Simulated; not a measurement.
Ionisation of the protactinium ion Pa+, [Rn] 5f2 7s2, to [Rn] 5f2 6d1 as the strength of local exchange is varied. Calculated with a radial shooting solver on a logarithmic mesh with Libxc functionals: Dirac Kohn-Sham, Slater X-alpha exchange (alpha = 2/3 is LDA exchange), no correlation, spin-unpolarised, spherical densities, finite nucleus; open shells fill j = l - 1/2 first; Fermi nuclear charge, rms radius 5.6995 fm.

| alpha | E(Pa+) (hartree) | exchange (hartree) | IE (eV) | -e of the level emptied (eV) | <r> of it (bohr) |
|---|---|---|---|---|---|
| 0.667 | -27263.1225 | -445.3758 | 12.192 | 8.972 (7s1/2) | 3.806 |
| 0.669 | -27264.4580 | -446.7333 | 12.198 | 8.984 (7s1/2) | 3.804 |
| 0.79 | -27345.3776 | -529.1038 | 12.547 | 9.731 (7s1/2) | 3.709 |
| 0.842 | -27380.2269 | -564.6496 | 12.692 | 10.063 (7s1/2) | 3.669 |
| 0.99 | -27479.6561 | -666.3009 | 13.085 | 11.038 (7s1/2) | 3.560 |

NIST Atomic Spectra Database: 11.9 +/- 0.4 eV (semi-empirical). The central value is not met in this range of alpha. Spin polarisation and multiplet splitting are left out, so open shells lie too high by an amount that depends on their filling.

Beside tabulated values, note that spin-unpolarised runs miss the spin-polarisation part of the exchange energy of open shells.

Run times: 10 timed runs behind this needed 0.24 to 0.27 s of wall time each (median 0.26 s), on one thread (processor not recorded).
